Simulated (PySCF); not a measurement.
Someone meant to run PySCF with HF/def2-TZVP, IEF-PCM(water) on ClSr (SMILES [Cl][Sr]), doublet, at a GFN2-xTB geometry (such geometries of metal compounds can be far from the true shape) (the spin is typed, not shown lowest) (core potentials on Sr).

PySCF was given this input:
```python
from pyscf import gto, scf, solvent

mol = gto.Mole()
mol.atom = '''
    Sr   -0.000000   -0.000000   -0.762201
    Cl    0.000000    0.000000    1.703744
'''
mol.basis = 'def2-tzvp'
mol.ecp = {'Sr': 'def2-tzvp'}
mol.charge = 0
mol.spin = 1
mol.verbose = 4
mol.build()

mf = scf.UHF(mol)
mf = mf.PCM()
mf.with_solvent.method = 'IEFPCM-SMD'
mf.with_solvent.eps = 78.3553
mf.kernel()
```

What the program printed (banner, timings and long lists left out):

```
[INPUT]  1 Sr     0.000000000000   0.000000000000  -0.762201000000 AA    0.000000000000   0.000000000000  -1.440351141870 Bohr   0.0
[INPUT]  2 Cl     0.000000000000   0.000000000000   1.703744000000 AA    0.000000000000   0.000000000000   3.219609546371 Bohr   0.0

nuclear repulsion = 36.4809944489435
number of shells = 26
number of NR pGTOs = 116
number of NR cGTOs = 70
basis = def2-tzvp
ecp = {'Sr': 'def2-tzvp'}

******** <class 'pyscf.solvent._attach_solvent.PCMUHF'> ********
method = PCMUHF
initial guess = minao
damping factor = 0
level_shift factor = 0
DIIS = <class 'pyscf.scf.diis.CDIIS'>
diis_start_cycle = 1
diis_space = 8
diis_damp = 0
SCF conv_tol = 1e-09
SCF conv_tol_grad = None
SCF max_cycles = 50
direct_scf = True
direct_scf_tol = 1e-13
number electrons alpha = 14  beta = 13
******** <class 'pyscf.solvent.pcm.PCM'> (In testing) ********

WARN: PCM is an experimental feature. It is still in testing.
Features and APIs may be changed in the future.

lebedev_order = 29 (302 grids per sphere)
eps = 78.3553
frozen = False
Set gradient conv threshold to 3.16228e-05
Traceback (most recent call last):
  File "input.py", line 19, in <module>
  File "<string>", line 2, in kernel
  File "site-packages/pyscf/scf/hf.py", line 2099, in scf
  File "site-packages/pyscf/scf/hf.py", line 132, in kernel
  File "site-packages/pyscf/solvent/_attach_solvent.py", line 88, in get_veff
  File "site-packages/pyscf/solvent/ddcosmo.py", line 764, in kernel
  File "site-packages/pyscf/solvent/pcm.py", line 470, in _get_vind
  File "site-packages/pyscf/solvent/pcm.py", line 445, in build
RuntimeError: Unknown implicit solvent model: IEFPCM-SMD
```

Task: What went wrong, and how is it mended?

Result: The model's name is misspelt. The program stops before any SCF cycle: `RuntimeError: Unknown implicit solvent model: IEFPCM-SMD`. Mend: 'IEF-PCM'.
```diff
 mf = mf.PCM()
-mf.with_solvent.method = 'IEFPCM-SMD'
+mf.with_solvent.method = 'IEF-PCM'
 mf.with_solvent.eps = 78.3553
```
The mended run converges to -489.96444 Eh.
